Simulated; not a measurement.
Reaction (ligand exchange at the Si–O bond): `O=C([SeH])O[SiH3]` + `C#C[SiH2]S` → `C#C[SiH2]S[SiH3]` + `O=C(O)[SeH]`

Calculated with an electronic-structure code (gas phase, PBE0-D4/def2-TZVP geometries, no zero-point term in ΔE). CCSD(T)/CBS adds triple-zeta CCSD(T) − MP2 to the extrapolated MP2 energy (def2 sets, frozen cores). Functionals use def2-TZVPP. B3LYP here is the variant with VWN-RPA as its local correlation; programs differ in this. For Se outer-core shells are correlated without core-valence functions, which leaves a few kJ/mol of doubt a bond. Scalar relativity is left out up to krypton. Each species was taken in one conformer, which may not be the lowest.

```
            species  B3LYP-D4 energy (Eh)
`O=C([SeH])O[SiH3]`           -2882.21065
       `C#C[SiH2]S`            -766.37284
 `C#C[SiH2]S[SiH3]`           -1057.12840
      `O=C(O)[SeH]`           -2591.44906
```

Work out ΔE.

ΔE = (-1057.12840) + (-2591.44906) − (-2882.21065) − (-766.37284) = 0.00603 Eh = +0.16 eV. CCSD(T)/CBS gives +0.15 eV.

Largest T1 diagnostic among the species: 0.014.

In def2-TZVPP, CCSD(T) changes the Hartree–Fock value by −0.15 eV (the triples alone add −0.03 eV) and MP2 changes it by −0.19 eV. The D4 term adds −0.06 eV with B3LYP and −0.03 eV with PBE0; it sums over pairs of atoms, weighted by their polarisabilities, and B3LYP, whose exchange is more repulsive, gets the larger term.

Wall times of runs on species here (6 to 11 atoms): PBE0-D4/def2-TZVPP single point (4 runs), 2.8 to 5.5 s each on 2 to 4 threads; PBE0-D4/def2-TZVP vibrational analysis (2 runs), 93 s to 2 min each on 2 threads. They ran on various Arm Neoverse and Intel Xeon processors. The hosts were shared, and the program was a development build.
